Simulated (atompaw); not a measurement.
**Logarithmic derivatives: Si, PAW (atompaw)**

* Element: silicon
* Generator: atompaw 4.2.0.5
* Type: PAW
* Functional: PBE
* Relativity: scalar-relativistic
* Frozen core: [Ne]
* Valence charge: 4
* Reference configuration: 3s2 3p1 (charge +1)
* Partial waves: 3s (bound); 3s channel at 0.9 Ry; 3p (bound); 3p channel at 1.05 Ry; 3d channel at 0.3 Ry; 3d channel at 2.55 Ry
* Local potential: bessel scheme, radius 1.80 bohr
* Core correction: smooth core density matched at 2.20 bohr
* Augmentation charge: sinc compensation charge, radius 1.85 bohr; PAW radius 2.45 bohr; waves and projectors: bloechl

The phase is arctan(r·u′/u) with u = r·R(r), unwrapped; energies in Ry, scanned from -3 to 5 Ry. A pole is an energy at which the radial function vanishes at the test radius. The pseudo phase is shifted by a multiple of π to meet the all-electron one at the reference energy, and phase errors are pseudo minus all-electron; the curves can meet again beyond the range given. Levels narrower than the energy grid can be missing from the lists of poles.

| channel | radius (bohr) | reference energy (Ry) | poles, all-electron | poles, pseudo | unbroken range about the reference energy with phases within 0.05 rad | phase error 1 Ry above the reference energy (rad) |
| --- | --- | --- | --- | --- | --- | --- |
| s | 2.46 | -1.40 | -0.28 | -0.28 | below 2.9 | -0.000 |
| p | 2.46 | -0.86 | 0.61 | 0.61 | below 3.7 | -0.000 |
| d | 2.46 | 0.30 | 1.59 | 1.59 | the whole range | +0.000 |

Phases in the s channel:

```csv
E (Ry),all-electron,pseudo
-3.00,1.180,1.180
-2.76,1.127,1.126
-2.52,1.047,1.046
-2.28,0.916,0.916
-2.04,0.673,0.672
-1.80,0.173,0.173
-1.56,-0.558,-0.558
-1.32,-1.045,-1.045
-1.08,-1.283,-1.283
-0.84,-1.414,-1.414
-0.60,-1.496,-1.496
-0.36,-1.554,-1.554
-0.12,-1.599,-1.599
0.12,-1.637,-1.637
0.36,-1.671,-1.671
0.60,-1.702,-1.702
0.84,-1.734,-1.734
1.08,-1.767,-1.767
1.32,-1.804,-1.805
1.56,-1.848,-1.848
1.80,-1.902,-1.902
2.04,-1.972,-1.973
2.28,-2.069,-2.073
2.52,-2.214,-2.225
2.76,-2.447,-2.474
3.00,-2.827,-2.887
3.24,-3.335,-3.423
3.48,-3.778,-3.859
3.72,-4.062,-4.126
3.96,-4.235,-4.286
4.20,-4.346,-4.390
4.44,-4.422,-4.462
4.68,-4.477,-4.515
4.92,-4.519,-4.557
```

Run time: the atompaw run behind this took 0.65 s on one thread (processor not recorded).
